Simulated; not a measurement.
`BC(C)(F)[SiH3]` + `CC(O)[SeH]` → `B[Se]C(C)O` + `CC(F)[SiH3]`  (ligand exchange at a B–C bond)

Calculated with an electronic-structure code (gas phase, PBE0-D4/def2-TZVP geometries, no zero-point term in ΔE). CCSD(T)/CBS is the MP2 limit (def2-TZVPP, def2-QZVPP) plus CCSD(T) − MP2 in def2-TZVPP, frozen cores. Functionals use def2-TZVPP. B3LYP here is the variant with VWN-RPA as its local correlation; programs differ in this. For Se outer-core shells are correlated without core-valence functions, which leaves a few kJ/mol of doubt a bond. Scalar relativity is left out up to krypton. Each species was taken in one conformer, which may not be the lowest.

```tsv
level	ΔE (kJ/mol)
B3LYP-D4	-102.6
r2SCAN	-101.6
CCSD/def2-TZVPP	-105.1
CCSD/CBS(def2)	-105.2
```

What does CCSD(T)/CBS give? (Best estimate.)

The program gave: -105.1 kJ/mol. The listed levels differ from it by 2.5, 3.5, 0.0, -0.1 kJ/mol.

Largest T1 diagnostic among the species: 0.013.

In def2-TZVPP, CCSD(T) changes the Hartree–Fock value by +8.6 kJ/mol (the triples alone add +0.1 kJ/mol) and MP2 changes it by +5.8 kJ/mol. The D4 term adds +3.6 kJ/mol with B3LYP and +1.8 kJ/mol with PBE0; it sums over pairs of atoms, weighted by their polarisabilities, and B3LYP, whose exchange is more repulsive, gets the larger term.

CCSD(T)/CBS has its own doubt, a few kJ/mol and more with outer-core shells, so smaller differences from it don't rank the levels.

Wall times of runs on species here (10 to 13 atoms): PBE0-D4/def2-TZVPP single point (4 runs), 1.2 to 4.3 s each; MP2/def2-QZVPP single point (4 runs), 10 to 36 s each; PBE0-D4/def2-TZVP relaxation (4 runs), 17 s to 4 min each; CCSD(T)/def2-TZVPP single point (4 runs), 59 s to 7.9 min each. They ran on 2 to 4 threads of various AMD EPYC and Arm Neoverse processors. The hosts were shared, so the times are rough. The program was a development build.
